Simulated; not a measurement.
Reactions of `C=C=C[SiH2]C`.

Calculated with an electronic-structure code (gas phase, PBE0-D4/def2-TZVP geometries, no zero-point term in ΔE). CCSD(T)/CBS is the MP2 limit (def2-TZVPP, def2-QZVPP) plus CCSD(T) − MP2 in def2-TZVPP, frozen cores. This one scheme is used for every species. DFT in def2-TZVPP. Triplets are unrestricted, without spin–orbit coupling. def2 core potentials past Kr. For As, Br, Sn outer-core shells are correlated without core-valence functions, which leaves a few kJ/mol of doubt a bond. Scalar relativity is left out up to krypton. One conformer a species, not always the lowest.

| reaction | CCSD(T)/CBS(def2) (eV) |
| --- | --- |
| `C=C=C[SiH2]C` + `[F][Al]([F])[SiH3]` → `C[SiH2][Al]([F])[SiH3]` + `C=C=CF` | ? |
| `C=C=C[SiH2]C` + `[AsH3]` → `C[SiH2][AsH2]` + `C=C=C` | -0.16 |
| `C=C=C[SiH2]C` → `C=C=CC` + `[SiH2]` | 2.97 |
| `C=C=C[SiH2]C` + H–F → `C=C=CF` + `C[SiH3]` | 1.25 |
| `C=C=C[SiH2]C` + `BN` → `BN[SiH2]C` + `C=C=C` | ? |
| `C=C=C[SiH2]C` → `C=C=C[SiH3]` + `[CH2]` (triplet) | 4.99 |
| `C=C=C[SiH2]C` → `CC#CC[SiH3]` | 0.40 |
| `C=C=C[SiH2]C` + SiH₄ → `C=C=C[SiH2][SiH3]` + CH₄ | ? |
| `C=C=C[SiH2]C` → `C#C[SiH2]CC` | 0.02 |
| `C=C=C[SiH2]C` + `[OH][SnH2][Br]` → `C=C=C[SiH3]` + `C[O][SnH2][Br]` | 1.05 |

Problem. Fill in the missing values. (Estimate.)

Solution. Computed: `C=C=C[SiH2]C` + `[F][Al]([F])[SiH3]` → `C[SiH2][Al]([F])[SiH3]` + `C=C=CF`: +3.23 eV; `C=C=C[SiH2]C` + `BN` → `BN[SiH2]C` + `C=C=C`: -0.29 eV; `C=C=C[SiH2]C` + SiH₄ → `C=C=C[SiH2][SiH3]` + CH₄: -0.03 eV.

Largest T1 diagnostic: 0.014, for `[SiH2]`.

Wall-clock times of runs on species here (2 to 13 atoms): PBE0-D4/def2-TZVPP single point (22 runs), 0.15 to 5 s each; PBE0-D4/def2-TZVP relaxation (22 runs), 0.76 s to 2.2 min each; MP2/def2-QZVPP single point (12 runs), 9.5 to 35 s each; PBE0-D4/def2-TZVP vibrational analysis (18 runs), 0.9 s to 3.8 min each. They ran on 2 to 4 threads of various AMD EPYC, Arm Neoverse and Intel Xeon processors (where recorded). Some hosts were shared, and the program was a development build.
